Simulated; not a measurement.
Program: an electronic-structure code. Geometries: PBE0-D4/def2-TZVP. ΔE: electronic, gas phase. CBS: MP2 limit from def2 TZ/QZ plus the TZ coupled-cluster correction, frozen cores. This one scheme is used for every species. DFT in def2-TZVPP. B3LYP here is the variant with VWN-RPA as its local correlation; programs differ in this. HSE06 is defined as in plane-wave codes. For Se outer-core shells are correlated without core-valence functions, which leaves a few kJ/mol of doubt a bond. Scalar relativity is left out up to krypton. One conformer a species, not always the lowest.

Reaction (cleavage of the Al–P bond): `[F][AlH][PH2]` + `C[SeH]` → `C[Se][AlH][F]` + PH₃

```csv
level,ΔE (kJ/mol),difference from CCSD(T)/CBS
PBE-D4,-63.5,7.1
BLYP-D4,-67.7,2.9
r2SCAN-D4,-68.3,2.3
B97M-V,-63.1,7.5
PBE0-D4,-65.8,4.8
B3LYP-D4,-69.4,1.2
r2SCANh-D4,-68.8,1.8
r2SCAN0-D4,-69.5,1.1
HSE06-D4,-65.9,4.7
BHLYP-D4,-73.2,-2.6
CAM-B3LYP-D4,-69.1,1.5
ωB97X-V,-67.3,3.3
ωB97M-V,-69.5,1.1
B2PLYP,-69.6,1.0
PBE-QIDH,-69.1,1.5
PBE,-61.9,8.7
revPBE,-60.6,10.0
BLYP,-64.6,6.0
PBE0,-64.4,6.2
B3LYP,-66.8,3.8
r2SCANh,-68.3,2.3
r2SCAN0,-69.0,1.6
HSE06,-64.5,6.1
BHLYP,-70.5,0.1
CAM-B3LYP,-67.5,3.1
LC-ωPBE,-64.2,6.4
RPA@PBE/def2-TZVPP,-68.1,2.5
HF/def2-SVP,-73.7,-3.1
CCSD/def2-SVP,-72.5,-1.9
CCSD(T)/def2-SVP,-72.9,-2.3
HF/def2-TZVPP,-74.4,-3.8
MP2/def2-TZVPP,-73.2,-2.6
SCS-MP2/def2-TZVPP,-72.9,-2.3
CCSD/def2-TZVPP,-69.6,1.0
HF/def2-QZVPP,-73.8,-3.2
MP2/def2-QZVPP,-73.7,-3.1
SCS-MP2/def2-QZVPP,-73.1,-2.5
HF/CBS(def2),-73.7,-3.1
MP2/CBS(def2),-74.4,-3.8
CCSD/CBS(def2),-70.8,-0.2
CCSD(T)/CBS,-70.6,0
```

Largest T1 diagnostic among the species: 0.014.

Leaving LDA and LC-ωPBE aside and taking each functional with its dispersion term where it has one, the values spread over 10.2 kJ/mol, from BHLYP-D4 to B97M-V. From BLYP to BHLYP (50 % exact exchange), in def2-TZVPP and without D4, ΔE moves by −5.9 kJ/mol.

CCSD(T)/CBS has its own doubt, a few kJ/mol and more with outer-core shells, so smaller differences from it don't rank the levels.

Wall times of runs on species here (4 to 8 atoms): CCSD(T)/def2-SVP single point (4 runs), 0.2 to 3.3 s each on 2 to 4 threads; LC-wPBE/def2-TZVPP single point, 1.5 s on 2 threads; B3LYP-D4/def2-TZVPP single point (4 runs), 0.85 to 2.7 s each on 2 to 4 threads; wB97X-V/def2-TZVPP single point (4 runs), 2 to 5 s each on 2 to 4 threads; MP2/def2-QZVPP single point (3 runs), 6.5 to 12 s each on 2 to 4 threads; PBE0-D4/def2-TZVP vibrational analysis (4 runs), 8.5 to 75 s each on 2 to 4 threads. The processor was Intel Xeon at 2.6 GHz (where recorded). Some hosts were shared, and the program was a development build.
